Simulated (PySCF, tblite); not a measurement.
Isomers of C3H9FSSi. Computed values, GFN2-xTB/tblite, gas phase, harmonic and unscaled. Against measured fundamentals such values can be off by several per cent, at times by over 20. Modes of hydrogen on silicon and sulfur can be 10 to 20 % off. One conformer each.

Electronic energies: PBE0/pcSseg-1 single points on the GFN2-xTB geometries (PySCF, gas phase).

```csv
SMILES,"electronic energy, lowest = 0 (kJ/mol)"
CS[C@@H](C)[SiH2]F,120.7
FC[SiH2]CCS,293.3
CC(C)[Si@@H](F)S,0.0
```

Question: How do GFN2-xTB zero-point energies change the relative energies?

Answer: 
```tsv
SMILES	ZPE (kJ/mol)	of it from modes above 1550 cm⁻¹	electronic (kJ/mol)	with ZPE, lowest = 0 (kJ/mol)	lowest mode (cm⁻¹)	rings
CC(C)[Si@@H](F)S	297.2	154.9	0.0	0.0	39	0
CS[C@@H](C)[SiH2]F	292.5	154.4	120.7	116.0	38	0
FC[SiH2]CCS	285.5	148.4	293.3	281.5	46	0
```

The zero-point energies span 11.7 kJ/mol, from `FC[SiH2]CCS` to `CC(C)[Si@@H](F)S`. The order is unchanged.

Question: And how do the electronic energies of GFN2-xTB itself compare?

Answer: `CC(C)[Si@@H](F)S` 0.0; `CS[C@@H](C)[SiH2]F` 83.6; `FC[SiH2]CCS` 279.6 kJ/mol, lowest = 0. Against the energies above, taken from the same isomer `CC(C)[Si@@H](F)S`, the largest difference is 37.1 kJ/mol.

Question: What do entropy and thermal enthalpy add at 298.15 K and 1 bar (rigid rotor, harmonic oscillator, one conformer each)?

Answer: 
```tsv
SMILES	point group	symmetry number	S (J/(mol K))	H − H(0) (kJ/mol)	ZPE + H − H(0) − TS (kJ/mol)
CC(C)[Si@@H](F)S	C1	1	400.8	27.51	205.2
CS[C@@H](C)[SiH2]F	C1	1	407.4	27.74	198.8
FC[SiH2]CCS	C1	1	404.9	27.13	191.9
```

Wall-clock times with 15 atoms in the input: PBE0/pcSseg-1 NMR shielding in PySCF (3 runs), 21 to 35 s each. They ran on one thread of Arm Neoverse N1 or Arm Neoverse V1. Each time covers all that its run computed. The hosts were shared with other jobs.
